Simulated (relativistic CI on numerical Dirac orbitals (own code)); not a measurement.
## Line list: Electric-dipole lines, Ac XVIII

Method of calculation: Dirac-Coulomb-Breit CI, KLI orbitals optimised for each configuration, model QED (radiative potential, 1s self-energy scaled to tabulated hydrogen-like ionisation energies), unscaled Slater integrals (own radial code, finite nucleus).

CI space (outside the closed core [Kr] 4d10 4f14): 5s2.5p6.5d4, 5s2.5p6.5d3.5f, 5s2.5p5.5d5, 5s2.5p6.5d3.6s, 5s2.5p6.5d3.5g, 5s.5p6.5d5, 5s2.5p6.5d3.6p, 5s2.5p6.5d2.5f.6s, 5s2.5p6.5d2.6s.6p, 5s2.5p6.5d3.6d, 5s.5p6.5d4.5f, 5s2.5p6.5d2.6s2, 5s2.5p6.5d.5f.6s2, 5s2.5p6.5d.5g.6s2, 5s2.5p6.5d.6s2.6p, 5p6.5d6, 5p5.5d7. Double excitations out of closed p, d and f shells are left out; levels of such configurations are missing from the list, as are those of other unlisted configurations, and high levels can miss mixing partners.

| λ vac (nm) | Lower | Upper | A (s⁻¹) | log gf | S velocity/length |
| --- | --- | --- | --- | --- | --- |
| 10.611 | 5s2.5p6.5d4 3P_0 [1] | 5s2.5p6.5d3.6p 3D°_1 [169] | 3.79e+10 | -0.72 | 0.98 |
| 10.868 | 5s2.5p6.5d4 5D_1 [2] | 5s2.5p6.5d3.5f 5G°_2 [198] | 1.50e+10 | -0.88 | 0.64 |
| 11.146 | 5s2.5p6.5d4 3F_4 [4] | 5s2.5p6.5d3.5f 3D°_3 [197] | 1.20e+10 | -0.80 | 0.55 |
| 11.210 | 5s2.5p6.5d4 5D_3 [5] | 5s2.5p6.5d3.5f 5G°_2 [198] | 1.53e+10 | -0.84 | 0.53 |
| 11.489 | 5s2.5p6.5d4 3F_4 [4] | 5s2.5p5.5d5 3F°_3 [164] | 8.72e+09 | -0.92 | 0.57 |
| 11.604 | 5s2.5p6.5d4 5D_1 [2] | 5s2.5p6.5d3.5f 3P°_2 [130] | 2.65e+10 | -0.57 | 0.63 |
| 11.769 | 5s2.5p6.5d4 5D_2 [3] | 5s2.5p6.5d3.5f 3F°_3 [137] | 5.77e+09 | -1.08 | 0.53 |
| 11.803 | 5s2.5p6.5d4 5D_3 [5] | 5s2.5p6.5d3.5f 5G°_4 [143] | 9.70e+09 | -0.74 | 0.56 |
| 11.846 | 5s2.5p6.5d4 5D_2 [8] | 5s2.5p6.5d3.5f 5S°_2 [186] | 1.27e+10 | -0.87 | 0.54 |
| 11.886 | 5s2.5p6.5d4 3G_3 [9] | 5s2.5p6.5d3.5f 5S°_2 [186] | 1.35e+10 | -0.85 | 0.52 |
| 11.889 | 5s2.5p6.5d4 5D_2 [3] | 5s2.5p6.5d3.5f 3P°_2 [130] | 1.74e+10 | -0.73 | 0.59 |
| 11.979 | 5s2.5p6.5d4 3H_5 [10] | 5s2.5p6.5d3.5f 5F°_4 [189] | 9.37e+09 | -0.74 | 0.47 |
| 11.982 | 5s2.5p6.5d4 3F_4 [4] | 5s2.5p6.5d3.5f 5I°_5 [126] | 1.77e+10 | -0.38 | 0.57 |
| 11.995 | 5s2.5p6.5d4 5D_3 [5] | 5s2.5p6.5d3.5f 3P°_2 [130] | 1.40e+10 | -0.82 | 0.51 |
| 12.103 | 5s2.5p6.5d4 5D_2 [3] | 5s2.5p5.5d5 5P°_1 [114] | 2.93e+10 | -0.71 | 0.43 |
| 12.122 | 5s2.5p6.5d4 3G_3 [9] | 5s2.5p6.5d3.5f 3F°_2 [168] | 1.42e+10 | -0.81 | 0.47 |
| 12.144 | 5s2.5p6.5d4 5D_3 [5] | 5s2.5p6.5d3.5f 5G°_2 [120] | 1.43e+10 | -0.80 | 0.49 |
| 12.147 | 5s2.5p6.5d4 5D_2 [8] | 5s2.5p5.5d5 3D°_1 [162] | 2.93e+10 | -0.71 | 0.44 |
| 12.147 | 5s2.5p6.5d4 3H_5 [10] | 5s2.5p6.5d3.5f 3F°_4 [178] | 1.76e+10 | -0.46 | 0.48 |
| 12.212 | 5s2.5p6.5d4 3H_6 [12] | 5s2.5p6.5d3.5f 3K°_7 [179] | 4.38e+09 | -0.83 | 0.61 |
| 12.219 | 5s2.5p6.5d4 3F_4 [4] | 5s2.5p5.5d5 3F°_3 [106] | 7.06e+09 | -0.96 | 0.40 |
| 12.261 | 5s2.5p6.5d4 5D_4 [7] | 5s2.5p6.5d3.5f 3G°_3 [149] | 2.02e+10 | -0.50 | 0.48 |
| 12.290 | 5s2.5p6.5d4 3F_4 [4] | 5s2.5p5.5d5 5D°_3 [100] | 2.46e+10 | -0.41 | 0.46 |
| 12.300 | 5s2.5p6.5d4 3F_4 [4] | 5s2.5p6.5d3.5f 5I°_4 [99] | 1.05e+10 | -0.67 | 0.40 |
| 12.304 | 5s2.5p6.5d4 5D_3 [5] | 5s2.5p5.5d5 5D°_2 [105] | 1.14e+10 | -0.89 | 0.44 |
| 12.405 | 5s2.5p6.5d4 5D_3 [5] | 5s2.5p5.5d5 3D°_2 [98] | 1.04e+10 | -0.92 | 0.36 |
| 12.413 | 5s2.5p6.5d4 3F_4 [4] | 5s2.5p5.5d5 3F°_3 [89] | 1.16e+10 | -0.73 | 0.50 |
| 12.416 | 5s2.5p6.5d4 5D_1 [2] | 5s2.5p5.5d5 3D°_1 [74] | 1.13e+10 | -1.11 | 0.41 |
| 12.464 | 5s2.5p6.5d4 3H_6 [12] | 5s2.5p6.5d3.5f 3H°_5 [157] | 7.82e+09 | -0.70 | 0.45 |
| 12.506 | 5s2.5p6.5d4 3F_4 [4] | 5s2.5p5.5d5 5D°_3 [85] | 9.17e+09 | -0.82 | 0.56 |
| 12.533 | 5s2.5p6.5d4 5D_1 [2] | 5s2.5p5.5d5 5D°_0 [68] | 3.41e+10 | -1.09 | 0.39 |
| 12.582 | 5s2.5p6.5d4 3P_0 [1] | 5s2.5p5.5d5 3D°_1 [42] | 2.45e+10 | -0.76 | 0.37 |
| 12.588 | 5s2.5p6.5d4 5D_3 [5] | 5s2.5p5.5d5 5D°_3 [85] | 7.46e+09 | -0.91 | 0.44 |
| 12.624 | 5s2.5p6.5d4 3H_5 [10] | 5s2.5p5.5d5 3H°_5 [140] | 8.17e+09 | -0.67 | 0.41 |
| 12.654 | 5s2.5p6.5d4 3F_4 [4] | 5s2.5p6.5d3.5f 3H°_4 [78] | 1.05e+10 | -0.64 | 0.36 |
| 12.698 | 5s2.5p6.5d4 5D_4 [7] | 5s2.5p5.5d5 3H°_4 [123] | 6.51e+09 | -0.85 | 0.36 |
| 12.742 | 5s2.5p6.5d4 3H_6 [12] | 5s2.5p5.5d5 3H°_6 [138] | 1.03e+10 | -0.49 | 0.40 |
| 12.746 | 5s2.5p6.5d4 1G_4 [19] | 5s2.5p5.5d5 3F°_4 [200] | 9.36e+09 | -0.69 | 0.38 |
| 12.749 | 5s2.5p6.5d4 5D_2 [3] | 5s2.5p5.5d5 5F°_3 [73] | 5.15e+09 | -1.06 | 0.30 |
| 12.785 | 5s2.5p6.5d4 5D_2 [3] | 5s2.5p5.5d5 3D°_2 [71] | 7.35e+09 | -1.05 | 0.43 |
| 12.870 | 5s2.5p6.5d4 5D_3 [5] | 5s2.5p5.5d5 5F°_3 [73] | 9.36e+09 | -0.79 | 0.42 |
| 13.121 | 5s2.5p6.5d4 3F_4 [4] | 5s2.5p5.5d5 3G°_5 [62] | 4.55e+09 | -0.89 | 0.25 |
| 52.347 | 5s2.5p6.5d3.6s 5F_2 [37] | 5s2.5p6.5d3.6p 3D°_1 [169] | 5.63e+09 | -0.16 | 0.77 |
| 52.645 | 5s2.5p6.5d3.6s 5F_1 [36] | 5s2.5p6.5d3.6p 5G°_2 [158] | 2.78e+09 | -0.24 | 0.61 |
| 54.565 | 5s2.5p6.5d3.6s 5F_2 [37] | 5s2.5p6.5d3.6p 5G°_2 [158] | 2.09e+09 | -0.33 | 0.64 |

Terms are leading LS components. Brackets give the number of a level in order of energy, since labels repeat. The list gives strong lines, with weight on those to low levels, among the lowest 200 of 2221 levels, so that lines to higher ones, which can be the strongest, are missing. Levels whose partners in the same complex of configurations lie outside the list can be far off, and so can their lines. Rates are taken at the computed energies, electric ones in the length gauge. A velocity-to-length ratio far from 1 marks an uncertain rate.

At this charge energies of transitions that change n are usually good to better than 1 %, and those within a shell (Δn = 0) to a few per cent. Terms inside the open d or f shell come out 10 to 20 % too wide with unscaled integrals.

LS names give the leading component of a level, which can be under half, so a name can repeat, a term be missing and a line seem to break the LS rules.

Timing: the run behind this needed 3.7 s (wall time) on one thread of Arm Neoverse N1. The host was shared with other jobs, which can slow a run.
